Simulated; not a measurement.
Consider the hydrogenolysis of a C–C bond: `CC[Si](O)(F)F` + H₂ → `C[Si](O)(F)F` + CH₄.

Isolated molecules relaxed with PBE0-D4/def2-TZVP; ΔE leaves out vibrations. CCSD(T)/CBS is the MP2 limit (def2-TZVPP, def2-QZVPP) plus CCSD(T) − MP2 in def2-TZVPP, frozen cores. This one scheme is used for every species. DFT in def2-TZVPP. B3LYP here is the variant with VWN-RPA as its local correlation; programs differ in this. HSE06 is defined as in plane-wave codes. Each species was taken in one conformer, which may not be the lowest.

```json
{"level": "LDA (SPW92)", "ΔE (kcal/mol)": "-18.4", "difference from CCSD(T)/CBS": "0.8"}
{"level": "PBE-D4", "ΔE (kcal/mol)": "-18.7", "difference from CCSD(T)/CBS": "0.5"}
{"level": "r2SCAN-D4", "ΔE (kcal/mol)": "-19.8", "difference from CCSD(T)/CBS": "-0.6"}
{"level": "PBE0-D4", "ΔE (kcal/mol)": "-19.4", "difference from CCSD(T)/CBS": "-0.2"}
{"level": "B3LYP-D4", "ΔE (kcal/mol)": "-19.7", "difference from CCSD(T)/CBS": "-0.5"}
{"level": "r2SCANh-D4", "ΔE (kcal/mol)": "-19.9", "difference from CCSD(T)/CBS": "-0.7"}
{"level": "r2SCAN0-D4", "ΔE (kcal/mol)": "-20.1", "difference from CCSD(T)/CBS": "-0.9"}
{"level": "CAM-B3LYP-D4", "ΔE (kcal/mol)": "-20.2", "difference from CCSD(T)/CBS": "-1.0"}
{"level": "PBE0", "ΔE (kcal/mol)": "-20.6", "difference from CCSD(T)/CBS": "-1.4"}
{"level": "r2SCANh", "ΔE (kcal/mol)": "-20.4", "difference from CCSD(T)/CBS": "-1.2"}
{"level": "HSE06", "ΔE (kcal/mol)": "-20.6", "difference from CCSD(T)/CBS": "-1.4"}
{"level": "CAM-B3LYP", "ΔE (kcal/mol)": "-21.5", "difference from CCSD(T)/CBS": "-2.3"}
{"level": "LC-ωPBE", "ΔE (kcal/mol)": "-20.5", "difference from CCSD(T)/CBS": "-1.3"}
{"level": "MP2/def2-SVP", "ΔE (kcal/mol)": "-18.3", "difference from CCSD(T)/CBS": "0.9"}
{"level": "CCSD(T)/def2-SVP", "ΔE (kcal/mol)": "-18.7", "difference from CCSD(T)/CBS": "0.5"}
{"level": "CCSD/CBS(def2)", "ΔE (kcal/mol)": "-20.0", "difference from CCSD(T)/CBS": "-0.8"}
{"level": "CCSD(T)/CBS", "ΔE (kcal/mol)": "-19.2", "difference from CCSD(T)/CBS": "0"}
```

(1) What do rigid-rotor, harmonic-oscillator terms from PBE0-D4/def2-TZVP frequencies (298.15 K, 1 bar) make of the CCSD(T)/CBS value? (Estimate.)

Largest T1 diagnostic among the species: 0.011.

Results:

(1) The program gave: ΔZPE = +3.5 kcal/mol, ΔH = -16.2 kcal/mol, ΔS = 23 J/(mol·K), ΔG = -17.8 kcal/mol.

In def2-TZVPP, CCSD(T) changes the Hartree–Fock value by +4.3 kcal/mol (the triples alone add +0.8 kcal/mol) and MP2 changes it by +4.8 kcal/mol. Leaving LDA and LC-ωPBE aside and taking each functional with its dispersion term where it has one, the values, not all of them listed here, spread over 4.2 kcal/mol, from B97M-V to revPBE-D4. LDA lies +1.7 kcal/mol from PBE without D4. The D4 term adds +2.2 kcal/mol with B3LYP and +1.2 kcal/mol with PBE0; it sums over pairs of atoms, weighted by their polarisabilities, and B3LYP, whose exchange is more repulsive, gets the larger term.

CCSD(T)/CBS has its own doubt, a few kJ/mol and more with outer-core shells, so smaller differences from it don't rank the levels.

Wall-clock times of runs on species here (2 to 12 atoms): revPBE-D4/def2-TZVPP single point (4 runs), 0.1 to 2.2 s each on 2 to 4 threads; CAM-B3LYP-D4/def2-TZVPP single point (4 runs), 0.1 to 4 s each on 2 to 4 threads; r2SCAN0-D4/def2-TZVPP single point (4 runs), 0.15 to 6 s each on 2 to 4 threads; CCSD(T)/def2-QZVPP single point (2 runs), 0.15 to 4.8 s each on 2 threads; PBE0-D4/def2-TZVP relaxation (4 runs), 0.15 to 30 s each on 2 to 4 threads; CCSD(T)/def2-TZVPP single point (4 runs), 0.1 s to 6 min each on 2 to 4 threads. They ran on AMD EPYC 7B13 or Arm Neoverse V2 (where recorded). Some hosts were shared, and the program was a development build.
